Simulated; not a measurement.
Reactions of CH9AlSSi2, SMILES `[SiH3][CH2][AlH][S][SiH3]`.

Calculated with an electronic-structure code (gas phase, PBE0-D4/def2-TZVP geometries, no zero-point term in ΔE). CCSD(T)/CBS adds triple-zeta CCSD(T) − MP2 to the extrapolated MP2 energy (def2 sets, frozen cores). This one scheme is used for every species. Functionals use def2-TZVPP. Elements past krypton have def2 core potentials. For As, Ga, Ge, Se, Te outer-core shells are correlated without core-valence functions, which leaves a few kJ/mol of doubt a bond. Scalar relativity is left out up to krypton. Each species was taken in one conformer, which may not be the lowest. Close contacts that the SMILES don't draw, and that count in the energies: H···Al 2.00 Å in `N[SiH2][AlH][S][SiH3]`.

```
                                                                                                 reaction  PBE-D4 (kJ/mol)  PBE0-D4 (kJ/mol)  B2PLYP (kJ/mol)  HF/CBS(def2) (kJ/mol)  CCSD(T)/CBS(def2) (kJ/mol)
                    `[SiH3][CH2][AlH][S][SiH3]` + `[SiH3][SeH]` → `[SiH3]C[Se][SiH3]` + `[AlH2][S][SiH3]`               66                69               65                     64                          66
    `[SiH3][CH2][AlH][S][SiH3]` + `N[SiH2][AlH][TeH]` → `N[SiH2][AlH][S][SiH3]` + `[SiH3][CH2][AlH][TeH]`               -9               -10                2                     17                          -5
            `[SiH3][CH2][AlH][S][SiH3]` + `[OH][GaH][F]` → `[OH][Ga]([F])[CH2][SiH3]` + `[AlH2][S][SiH3]`               15                15                9                      5                           8
                     `[SiH3][CH2][AlH][S][SiH3]` + `C=CC(C)C` → `C=[CH][AlH][CH2][SiH3]` + `CC(C)S[SiH3]`              134               140              135                    139                         138
`[SiH3][CH2][AlH][S][SiH3]` + `O[Si](F)(Cl)O[SiH3]` → `F[Si](Cl)(O[SiH3])O[SiH3]` + `[CH3][AlH][S][SiH3]`              -82               -87             -103                   -126                         -97
             `[SiH3][CH2][AlH][S][SiH3]` + `[SiH3]C[AsH2]` → `[SiH3]C[AsH][SiH3]` + `[CH3][AlH][S][SiH3]`              -22               -20              -18                    -14                         -16
     `[SiH3][CH2][AlH][S][SiH3]` + `[OH][Ge][O][SiH3]` → `[SiH3][O][Ge][O][SiH3]` + `[CH3][AlH][S][SiH3]`              -74               -78              -93                   -113                         -87
         `[SiH3][CH2][AlH][S][SiH3]` + `[OH][AlH][CH2]F` → `F[CH2][AlH][O][SiH3]` + `[CH3][AlH][S][SiH3]`              -82               -88             -104                   -126                         -96
         `[SiH3][CH2][AlH][S][SiH3]` + `[SiH3][GaH][SH]` → `[SiH3][S][GaH][SiH3]` + `[CH3][AlH][S][SiH3]`              -49               -50              -51                    -54                         -50
                             `[SiH3][CH2][AlH][S][SiH3]` + ethylene → `C=C[SiH3]` + `[CH3][AlH][S][SiH3]`                9                11                6                      4                          11
```

Largest T1 diagnostic: 0.015, for `[OH][GaH][F]`.

Wall times of runs on species here (5 to 15 atoms): PBE-D4/def2-TZVPP single point (25 runs), 0.65 to 12 s each on 2 to 4 threads, plus one NVIDIA H100 GPU for 4 of the runs; PBE0-D4/def2-TZVPP single point (25 runs), 0.5 to 11 s each on 2 to 4 threads, plus one NVIDIA H100 GPU for 4 of the runs; PBE0-D4/def2-TZVP relaxation (25 runs), 2.9 s to 4.3 min each on 2 to 4 threads, plus one NVIDIA H100 GPU for 4 of the runs; PBE0-D4/def2-TZVP vibrational analysis (12 runs), 12 s to 5.4 min each on 2 to 4 threads, plus one NVIDIA H100 GPU for one of the runs; CCSD(T)/def2-TZVPP single point (25 runs), 2.7 s to 20 min each on 2 to 4 threads, plus one NVIDIA H100 GPU for 4 of the runs. They ran on various AMD EPYC, Arm Neoverse and Intel Xeon processors (where recorded). Some hosts and some GPUs were shared, and the program was a development build.
